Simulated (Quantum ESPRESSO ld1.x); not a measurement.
Values are calculated unless marked as measured or tabulated.
S I, 16 electrons, occupied as [Ne] 3s2 3p4 (the NIST ground configuration).

Code: ld1.x of Quantum ESPRESSO 7.5. Model: scalar-relativistic Kohn-Sham, LDA (Slater exchange, Perdew-Zunger correlation), spin-polarised, spherical densities, point nucleus; open shells are filled with parallel spins first.

Energy parts (hartree):
| part | energy |
|---|---|
| total | -397.8567 |
| kinetic | 399.0458 |
| electron-nucleus | -949.8520 |
| Hartree | 177.1918 |
| exchange-correlation | -24.2423 |

Orbitals (lengths in bohr, moments of r in powers of bohr; r(90%) holds 90 % of the orbital's charge):
orbital  occ.  eigenvalue (hartree)   <1/r>    <r^2>  r(90%)
1s up       1              -88.0945   15.62  0.01270   0.174
1s down     1              -88.0838   15.62  0.01270   0.174
2s up       1              -7.74645   3.053   0.2757   0.755
2s down     1              -7.73472   3.054   0.2753   0.754
2p up       3              -5.75309   2.955   0.2464   0.740
2p down     3              -5.73847   2.956   0.2458   0.739
3s up       1              -0.65880  0.8195    3.318    2.57
3s down     1              -0.59960  0.8136    3.398    2.61
3p up       3              -0.28241  0.6703    5.028    3.24
3p down     1              -0.23015  0.6516    5.459    3.40

The highest occupied level is 3p down at -6.263 eV. Spin moment in Bohr magnetons: 2. Summed over all electrons, <r^2> = 29.31 bohr^2, which gives a Langevin (diamagnetic) susceptibility term of -23.2 x 10^-6 cm^3/mol.

The calculation behind this took 0.9 s (wall time) on one thread (processor not recorded).
